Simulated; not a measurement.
A set of 12 reactions (hydrogenolysis), with CCSD(T)/CBS values in kJ/mol:

| reaction | ΔE |
| --- | --- |
| `[AlH2][NH][SiH2][SiH3]` + H₂ → `[AlH2][NH][SiH3]` + SiH₄ | -23.0 |
| `CCS(=O)(=O)CC` + H₂ → `CCS(C)(=O)=O` + CH₄ | -62.8 |
| `CCCCCCCCCl` + H₂ → `CCCCl` + `CCCCC` | -57.0 |
| `CBC(F)Cl` + H₂ → `FCCl` + `BC` | -3.4 |
| `O[Si](O)(F)CF` + H₂ → `O[SiH](O)F` + `CF` | -35.0 |
| `CC[SiH](F)[SiH3]` + H₂ → `C[SiH](F)[SiH3]` + CH₄ | -78.4 |
| `OCC=S` + H₂ → `CC=S` + H₂O | -102.8 |
| `C[SiH2][Al]([F])[F]` + H₂ → `[F][AlH][F]` + `C[SiH3]` | -13.5 |
| `CB[SiH2]Cl` + H₂ → `[SiH3]Cl` + `BC` | -35.2 |
| `BO[Si](O)(O)O` + H₂ → `O[SiH](O)O` + `BO` | 87.6 |
| `CCCCCCCCCl` + H₂ → `CCl` + `CCCCCCC` | -48.0 |
| `CC(C)[NH][GaH][F]` + H₂ → `[F][GaH2]` + `CC(C)N` | 37.4 |

Calculated with an electronic-structure code (gas phase, PBE0-D4/def2-TZVP geometries, no zero-point term in ΔE). CCSD(T)/CBS adds triple-zeta CCSD(T) − MP2 to the extrapolated MP2 energy (def2 sets, frozen cores). This one scheme is used for every species. DFT in def2-TZVPP. B3LYP here is the variant with VWN-RPA as its local correlation; programs differ in this. For Ga outer-core shells are correlated without core-valence functions, which leaves a few kJ/mol of doubt a bond. Scalar relativity is left out up to krypton. One conformer a species, not always the lowest. Close contacts that the SMILES don't draw, and that count in the energies: Cl···B 2.39 Å in `CBC(F)Cl`.

Task: Give the mean, mean absolute and largest difference (level minus CCSD(T)/CBS, kJ/mol) for: PBE-D4, r2SCAN-D4, PBE0-D4, ωB97X-V, B2PLYP, r2SCAN, PBE0, B3LYP, MP2/def2-TZVPP, SCS-MP2/def2-TZVPP, CCSD(T)/def2-TZVPP, HF/CBS(def2), MP2/CBS(def2), CCSD/CBS(def2). (An estimate is asked.)

Result: the program gave:
```
             level   mean  mean absolute  largest
            PBE-D4    5.4            9.1     19.0
         r2SCAN-D4    3.1            5.8     15.5
           PBE0-D4    0.9            5.9    -11.7
           ωB97X-V   -1.8            3.7    -11.7
            B2PLYP   -7.0            7.5    -11.0
            r2SCAN    1.2            5.8     14.7
              PBE0   -4.9            7.7    -19.5
             B3LYP  -11.3           12.1    -21.4
    MP2/def2-TZVPP    1.1            3.1      5.3
SCS-MP2/def2-TZVPP   -4.2            4.3    -11.0
CCSD(T)/def2-TZVPP   -1.3            1.8     -3.5
      HF/CBS(def2)  -25.4           25.4    -40.2
     MP2/CBS(def2)    2.3            3.0      8.3
    CCSD/CBS(def2)   -4.8            4.8     -8.1
```

The largest T1 diagnostic in the set is 0.016, for `CC=S` (customary mark 0.02).

CCSD(T)/CBS is a level of theory with its own doubt, and the functionals carry their triple-zeta basis error, so these figures describe this set and don't rank the functionals.

Wall times of runs on species here (2 to 26 atoms): PBE-D4/def2-TZVPP single point (34 runs), 0.1 to 8.5 s each on 2 to 4 threads, plus one NVIDIA H100 GPU for 6 of the runs; r2SCAN-D4/def2-TZVPP single point (34 runs), 0.2 to 11 s each on 2 to 4 threads, plus one NVIDIA H100 GPU for 6 of the runs; CCSD(T)/def2-TZVPP single point (34 runs), 0.1 s to 8 min each on 2 to 4 threads, plus one NVIDIA H100 GPU for 7 of the runs; PBE0-D4/def2-TZVP vibrational analysis (24 runs), 0.15 s to 4.4 min each on 2 to 4 threads. They ran on various AMD EPYC, Arm Neoverse and Intel Xeon processors (where recorded). Some hosts and some GPUs were shared, so the times are rough. The program was a development build.
